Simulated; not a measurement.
# Nudged elastic band run: H$_{6}$O$_{3}$SSn

Input file:

```yaml
crystal:
  periodic: [false, false, false]
  atoms:
    - { symbol: Sn, position_ang: [-0.103559, 0.002918, 0.138094] }
    - { symbol: O, position_ang: [-0.20895, 0.095195, 2.13896] }
    - { symbol: H, position_ang: [-0.938442, -0.468393, 2.43921] }
    - { symbol: H, position_ang: [1.462578, -0.315559, -0.459497] }
    - { symbol: O, position_ang: [-1.141934, 1.477908, -0.68686] }
    - { symbol: H, position_ang: [-1.96338, 1.099954, -1.037897] }
    - { symbol: O, position_ang: [-1.347821, -1.521381, -0.233885] }
    - { symbol: H, position_ang: [-0.88855, -2.340991, -0.462378] }
    - { symbol: S, position_ang: [1.377385, 2.63736, 1.222749] }
    - { symbol: H, position_ang: [2.474183, 2.025038, 1.727419] }
    - { symbol: H, position_ang: [0.58159, 2.093151, 2.179283] }
basis:
  gaussian: { orbitals: def2-SVP }
hamiltonian:
  xc: b3lyp
  dispersion: d4
neb:
  order_check: false
  images: 7
  f_tol: 0.03
  max_iterations: 60
  final_atoms:
    - { symbol: Sn, position_ang: [0.47020804, 0.43144595, -0.40306713] }
    - { symbol: O, position_ang: [-1.19440322, 0.06290313, 2.27258997] }
    - { symbol: H, position_ang: [-1.58220127, 0.56594717, 1.52444583] }
    - { symbol: H, position_ang: [0.81626851, 0.23037029, -2.07001068] }
    - { symbol: O, position_ang: [-1.34965071, 1.28038526, -0.1755015] }
    - { symbol: H, position_ang: [-1.95469962, 1.09639103, -0.90853863] }
    - { symbol: O, position_ang: [0.42552584, -1.34303273, 0.46311681] }
    - { symbol: H, position_ang: [-0.08613292, -1.19222494, 1.28733484] }
    - { symbol: S, position_ang: [1.86867861, 1.96530311, 0.86080507] }
    - { symbol: H, position_ang: [2.64348445, 0.9472341, 1.30870037] }
    - { symbol: H, position_ang: [-0.75397771, 0.74047764, 2.80532306] }
  initial_path:
    images:
      - { positions_ang: [[-0.103559, 0.002918, 0.138094], [-0.20895, 0.095195, 2.13896], [-0.938442, -0.468393, 2.43921], [1.462578, -0.315559, -0.459497], [-1.141934, 1.477908, -0.68686], [-1.96338, 1.099954, -1.037897], [-1.347821, -1.521381, -0.233885], [-0.88855, -2.340991, -0.462378], [1.377385, 2.63736, 1.222749], [2.474183, 2.025038, 1.727419], [0.58159, 2.093151, 2.179283]] }
      - { positions_ang: [[-0.07468833, -0.00106685, 0.10618837], [-0.1655201, 0.07999403, 2.18409585], [-0.9418463, -0.41088092, 2.49031297], [1.51298471, -0.24365782, -0.47840341], [-1.07998142, 1.50201931, -0.68854486], [-1.93446156, 1.16016864, -1.01111548], [-1.23621383, -1.5469776, -0.33243357], [-1.00959286, -2.2738864, -0.3107248], [1.28971324, 2.57577029, 1.12861025], [2.38194616, 2.06077933, 1.72315159], [0.56076029, 1.88293798, 2.15406108]] }
      - { positions_ang: [[-0.04581767, -0.00505169, 0.07428273], [-0.1220902, 0.06479305, 2.22923171], [-0.9452506, -0.35336884, 2.54141594], [1.56339142, -0.17175664, -0.49730982], [-1.01802885, 1.52613063, -0.69022971], [-1.90554312, 1.22038328, -0.98433396], [-1.12460667, -1.5725742, -0.43098214], [-1.13063572, -2.2067818, -0.1590716], [1.20204149, 2.51418059, 1.0344715], [2.28970933, 2.09652066, 1.71888418], [0.53993058, 1.67272497, 2.12883917]] }
      - { positions_ang: [[-0.016947, -0.00903654, 0.0423771], [-0.0786603, 0.04959208, 2.27436756], [-0.94865489, -0.29585676, 2.59251891], [1.61379813, -0.09985547, -0.51621623], [-0.95607627, 1.55024194, -0.69191457], [-1.87662468, 1.28059793, -0.95755244], [-1.0129995, -1.5981708, -0.52953071], [-1.25167857, -2.13967721, -0.0074184], [1.11436973, 2.45259088, 0.94033275], [2.19747249, 2.13226198, 1.71461677], [0.51910087, 1.46251195, 2.10361725]] }
      - { positions_ang: [[0.01192366, -0.01302138, 0.01047147], [-0.0352304, 0.03439111, 2.31950342], [-0.95205919, -0.23834468, 2.64362188], [1.66420484, -0.02795429, -0.53512264], [-0.89412369, 1.57435326, -0.69359943], [-1.84770624, 1.34081257, -0.93077092], [-0.90139233, -1.62376739, -0.62807928], [-1.37272143, -2.07257261, 0.1442348], [1.02669798, 2.39100118, 0.84619401], [2.10523566, 2.16800331, 1.71034936], [0.49827116, 1.25229893, 2.07839533]] }
      - { positions_ang: [[0.12649476, 0.09809545, -0.09291318], [-0.3250236, 0.04151911, 2.30777506], [-1.10959471, -0.03727172, 2.36382787], [1.45222076, 0.03662686, -0.91884465], [-1.00800545, 1.50086126, -0.56407494], [-1.87445459, 1.27970718, -0.92521284], [-0.56966279, -1.55358373, -0.35528026], [-1.0510743, -1.85248569, 0.43000981], [1.23719314, 2.28457666, 0.84984677], [2.23979786, 1.86281101, 1.60993711], [0.18520894, 1.12434361, 2.26012726]] }
      - { positions_ang: [[0.24106585, 0.20921229, -0.19629783], [-0.61481681, 0.04864712, 2.29604669], [-1.26713023, 0.16380125, 2.08403385], [1.24023667, 0.101208, -1.30256666], [-1.1218872, 1.42736926, -0.43455046], [-1.90120293, 1.2186018, -0.91965477], [-0.23793325, -1.48340006, -0.08248123], [-0.72942717, -1.63239878, 0.71578482], [1.44768829, 2.17815214, 0.85349954], [2.37436006, 1.55761871, 1.50952486], [-0.12785328, 0.99638828, 2.4418592]] }
      - { positions_ang: [[0.35563695, 0.32032912, -0.29968248], [-0.90461001, 0.05577512, 2.28431833], [-1.42466575, 0.36487421, 1.80423984], [1.02825259, 0.16578915, -1.68628867], [-1.23576896, 1.35387726, -0.30502598], [-1.92795127, 1.15749641, -0.9140967], [0.09379629, -1.4132164, 0.19031779], [-0.40778005, -1.41231186, 1.00155983], [1.65818345, 2.07172763, 0.8571523], [2.50892226, 1.2524264, 1.40911262], [-0.4409155, 0.86843296, 2.62359113]] }
      - { positions_ang: [[0.47020804, 0.43144595, -0.40306713], [-1.19440322, 0.06290313, 2.27258997], [-1.58220127, 0.56594717, 1.52444583], [0.81626851, 0.23037029, -2.07001068], [-1.34965071, 1.28038526, -0.1755015], [-1.95469962, 1.09639103, -0.90853863], [0.42552584, -1.34303273, 0.46311681], [-0.08613292, -1.19222494, 1.28733484], [1.86867861, 1.96530311, 0.86080507], [2.64348445, 0.9472341, 1.30870037], [-0.75397771, 0.74047764, 2.80532306]] }
```

Launched with:

```bash
$ dft run input.yaml --threads 4 --pin off --max-ram 5120MiB --backend cpu --events-out ev --progress --plain --runs-dir out
```

Output, in part (warnings, iteration lines, the closing report on the highest movable image, with atoms numbered from 0):

```
NEB end point (image 0): max|allowed force component| = 1.050e-2 eV/Å (the criterion of neb.relax_end_points is 1.000e-2)
NEB end point (image 8): max|allowed force component| = 1.876e-2 eV/Å (the criterion of neb.relax_end_points is 1.000e-2)
NEB iter   1: max|band force component| = 3.911e1 eV/Å  barrier→ = 5.7926 eV  barrier← = 6.6015 eV  Δτ_max = 0.2000 Å  (243 SCF iters)
NEB iter   2: max|band force component| = 2.435e0 eV/Å  barrier→ = 0.8797 eV  barrier← = 1.6886 eV  Δτ_max = 0.2000 Å  (236 SCF iters)
NEB iter   3: max|band force component| = 1.625e0 eV/Å  barrier→ = 0.5931 eV  barrier← = 1.4019 eV  Δτ_max = 0.2000 Å  (216 SCF iters)
NEB iter   4: max|band force component| = 2.310e0 eV/Å  barrier→ = 0.4712 eV  barrier← = 1.2801 eV  Δτ_max = 0.1012 Å  (222 SCF iters)
NEB iter   5: max|band force component| = 1.937e0 eV/Å  barrier→ = 0.3782 eV  barrier← = 1.1870 eV  Δτ_max = 0.1000 Å  (208 SCF iters)
NEB iter   6: max|band force component| = 6.861e-1 eV/Å  barrier→ = 0.4174 eV  barrier← = 1.2263 eV  Δτ_max = 0.1948 Å  (212 SCF iters)
NEB iter   7: max|band force component| = 3.012e0 eV/Å  barrier→ = 0.4237 eV  barrier← = 1.2326 eV  Δτ_max = 0.1013 Å  (211 SCF iters)
NEB iter   8: max|band force component| = 4.511e-1 eV/Å  barrier→ = 0.4034 eV  barrier← = 1.2123 eV  CI = image 3  Δτ_max = 0.1846 Å  (205 SCF iters)
NEB iter   9: max|band force component| = 2.869e-1 eV/Å  barrier→ = 0.4205 eV  barrier← = 1.2294 eV  CI = image 3  Δτ_max = 0.1472 Å  (212 SCF iters)
NEB iter  10: max|band force component| = 6.614e-1 eV/Å  barrier→ = 0.4039 eV  barrier← = 1.2128 eV  CI = image 3  Δτ_max = 0.0740 Å  (211 SCF iters)
NEB iter  11: max|band force component| = 8.116e-1 eV/Å  barrier→ = 0.3925 eV  barrier← = 1.2014 eV  CI = image 3  Δτ_max = 0.0369 Å  (206 SCF iters)
NEB iter  12: max|band force component| = 1.980e-1 eV/Å  barrier→ = 0.3878 eV  barrier← = 1.1966 eV  CI = image 3  Δτ_max = 0.0739 Å  (201 SCF iters)
NEB iter  13: max|band force component| = 1.578e-1 eV/Å  barrier→ = 0.3816 eV  barrier← = 1.1905 eV  CI = image 3  Δτ_max = 0.0740 Å  (202 SCF iters)
NEB iter  14: max|band force component| = 3.085e-1 eV/Å  barrier→ = 0.3792 eV  barrier← = 1.1881 eV  CI = image 3  Δτ_max = 0.0374 Å  (202 SCF iters)
NEB iter  15: max|band force component| = 2.417e-1 eV/Å  barrier→ = 0.3782 eV  barrier← = 1.1871 eV  CI = image 3  Δτ_max = 0.0369 Å  (184 SCF iters)
NEB iter  16: max|band force component| = 1.039e-1 eV/Å  barrier→ = 0.3777 eV  barrier← = 1.1866 eV  CI = image 3  Δτ_max = 0.0736 Å  (193 SCF iters)
NEB iter  17: max|band force component| = 1.520e-1 eV/Å  barrier→ = 0.3772 eV  barrier← = 1.1861 eV  CI = image 3  Δτ_max = 0.0369 Å  (202 SCF iters)
NEB iter  18: max|band force component| = 7.593e-2 eV/Å  barrier→ = 0.3765 eV  barrier← = 1.1854 eV  CI = image 3  Δτ_max = 0.0737 Å  (178 SCF iters)
NEB iter  19: max|band force component| = 8.296e-2 eV/Å  barrier→ = 0.3750 eV  barrier← = 1.1839 eV  CI = image 3  Δτ_max = 0.0369 Å  (188 SCF iters)
NEB iter  20: max|band force component| = 4.715e-2 eV/Å  barrier→ = 0.3740 eV  barrier← = 1.1829 eV  CI = image 3  Δτ_max = 0.0737 Å  (189 SCF iters)
NEB iter  21: max|band force component| = 8.043e-2 eV/Å  barrier→ = 0.3720 eV  barrier← = 1.1808 eV  CI = image 3  Δτ_max = 0.0368 Å  (204 SCF iters)
NEB iter  22: max|band force component| = 5.356e-2 eV/Å  barrier→ = 0.3710 eV  barrier← = 1.1799 eV  CI = image 3  Δτ_max = 0.0368 Å  (188 SCF iters)
NEB iter  23: max|band force component| = 1.318e-1 eV/Å  barrier→ = 0.3701 eV  barrier← = 1.1790 eV  CI = image 3  Δτ_max = 0.0184 Å  (187 SCF iters)
NEB iter  24: max|band force component| = 4.874e-2 eV/Å  barrier→ = 0.3696 eV  barrier← = 1.1785 eV  CI = image 3  Δτ_max = 0.0368 Å  (188 SCF iters)
NEB iter  25: max|band force component| = 1.246e-1 eV/Å  barrier→ = 0.3687 eV  barrier← = 1.1776 eV  CI = image 3  Δτ_max = 0.0184 Å  (200 SCF iters)
NEB iter  26: max|band force component| = 4.116e-2 eV/Å  barrier→ = 0.3683 eV  barrier← = 1.1772 eV  CI = image 3  Δτ_max = 0.0368 Å  (181 SCF iters)
NEB iter  27: max|band force component| = 3.545e-2 eV/Å  barrier→ = 0.3675 eV  barrier← = 1.1764 eV  CI = image 3  Δτ_max = 0.0369 Å  (191 SCF iters)
NEB iter  28: max|band force component| = 3.176e-2 eV/Å  barrier→ = 0.3670 eV  barrier← = 1.1759 eV  CI = image 3  Δτ_max = 0.0368 Å  (191 SCF iters)
NEB iter  29: max|band force component| = 2.992e-2 eV/Å  barrier→ = 0.3666 eV  barrier← = 1.1755 eV  CI = image 3  Δτ_max = 0.0196 Å  (192 SCF iters)
NEB iter  30: max|band force component| = 2.806e-2 eV/Å  barrier→ = 0.3663 eV  barrier← = 1.1752 eV  CI = image 3  Δτ_max = 0.0173 Å  (26 SCF iters)
NEB iter  31: max|band force component| = 2.712e-2 eV/Å  barrier→ = 0.3660 eV  barrier← = 1.1749 eV  CI = image 3  Δτ_max = 0.0000 Å  (231 SCF iters)
Total energy: -22900.52029476 eV, -841.5785983024 hartree
Atom 0 at     0.155492     0.190387     0.024151 Å, force     0.000990     0.004541     0.005813 eV/Å
Atom 1 at     0.039196     0.058010     2.138743 Å, force    -0.014834     0.024467     0.001832 eV/Å
Atom 2 at    -0.765306    -0.287315     2.557424 Å, force     0.007544    -0.013925    -0.000903 eV/Å
Atom 3 at     1.685658    -0.147368    -0.647539 Å, force     0.000595     0.000151    -0.000512 eV/Å
Atom 4 at    -1.247199     1.417556    -0.679896 Å, force     0.000322     0.003203    -0.000980 eV/Å
Atom 5 at    -1.857726     0.897276    -1.225219 Å, force     0.000415    -0.002395    -0.000593 eV/Å
Atom 6 at    -0.757731    -1.560685    -0.327740 Å, force     0.000918    -0.008711    -0.003561 eV/Å
Atom 7 at    -1.669615    -1.605192    -0.009308 Å, force    -0.001740     0.004566     0.002937 eV/Å
Atom 8 at     1.034978     2.489102     1.356989 Å, force    -0.000237    -0.004063     0.001992 eV/Å
Atom 9 at     2.291768     2.036191     1.583561 Å, force    -0.000630     0.000688    -0.000595 eV/Å
Atom 10 at     0.393585     1.297238     2.194031 Å, force     0.006658    -0.008523    -0.005430 eV/Å
Dipole moment:    -0.185305    -0.287088     0.238650 e Å
```

It converged. The band force fell under the threshold earlier too, but the program's further tests of the path sent the band on. A vibrational analysis at the climbing image gives one clearly imaginary mode, 947i cm⁻¹: a first-order saddle point. The orbitals stay closed-shell, which can raise the energy where a bond breaks towards radicals; this wasn't checked here.

Final band (atoms are numbered from 1 in the order of the input):

| image | path coordinate (Å) | energy (eV) | Sn1–O2 (Å) | S9–H11 (Å) | O2–H11 (Å) |
| --- | --- | --- | --- | --- | --- |
| 0 | 0.00 | 0.00 | 2.01 | 1.36 | 2.15 |
| 1 | 0.86 | 0.03 | 2.01 | 1.36 | 2.12 |
| 2 | 1.73 | 0.05 | 2.01 | 1.36 | 1.97 |
| 3 | 2.59 | 0.37 | 2.12 | 1.59 | 1.29 |
| 4 | 3.75 | -0.15 | 2.54 | 2.31 | 0.98 |
| 5 | 4.91 | -0.42 | 3.12 | 2.33 | 0.98 |
| 6 | 6.06 | -0.67 | 3.45 | 2.47 | 0.98 |
| 7 | 7.22 | -0.72 | 3.26 | 2.64 | 0.97 |
| 8 | 8.37 | -0.81 | 3.17 | 3.49 | 0.97 |

Time of the run: 6.1 min on 4 threads of Arm Neoverse V2 (shared host), peak memory 0.33 GiB.
